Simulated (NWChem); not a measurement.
System: BNH3F3; SMILES of its parts FB(F)F.N

Here is an NWChem input.

```
start job
memory heap 200 mb stack 900 mb global 1100 mb
geometry units angstroms noautosym nocenter noautoz
  B      0.000000     0.000000     0.230990
  F      0.926365    -0.966492     0.554795
  F     -1.300189    -0.319010     0.554795
  F      0.373824     1.285502     0.554795
  N      0.000000     0.000000    -1.471044
  H     -0.636766     0.724352    -1.831432
  H     -0.308924    -0.913631    -1.831432
  H      0.945690     0.189279    -1.831432
end
basis spherical
  B library def2-svp
  F library def2-svp
  N library def2-svp
  H library def2-svp
end
dft
  xc xcamb88 1.00 lyp 0.81 vwn_5 0.19 hfexch 1.00
  cam 0.33 cam_alpha 0.19 cam_beta 0.46
  iterations 150
end
property
  response 1 0.0
end
task dft property
```

Geometry: optimised at PBE-D3(BJ)/def2-SVP.

Static field.

Problem. Give the results of this calculation. (CAM-B3LYP/def2-SVP.) Quantities: basis functions; isotropic polarisability (bohr³); anisotropy (bohr³).

Solution. 
```json
{
  "number_of_basis_functions": "85",
  "isotropic polarisability (bohr³)": "20.1",
  "anisotropy (bohr³)": "0.5"
}
```
